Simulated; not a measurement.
The gradient vanishes at this geometry of WOF4.

```xyz
6

W     -0.0193    -0.0334     0.0000
F      0.2207     0.3822     1.8063
F      0.2207     0.3822    -1.8063
F      1.7858    -0.5176     0.0000
F     -1.3411     1.2878     0.0000
O     -0.8667    -1.5011     0.0000
```
Charge 0, spin multiplicity 1.

Q: Is this stationary point a minimum or a saddle point for PBE/def2-TZVP with def2 ECPs, restricted? Give the evidence from the Hessian.

A: Minimum. Modes (cm⁻¹): 96, 229, 229, 234, 288, 288, 324, 622, 674, 674, 699, 1035. Spin–orbit coupling is left out, which matters for heavy atoms.
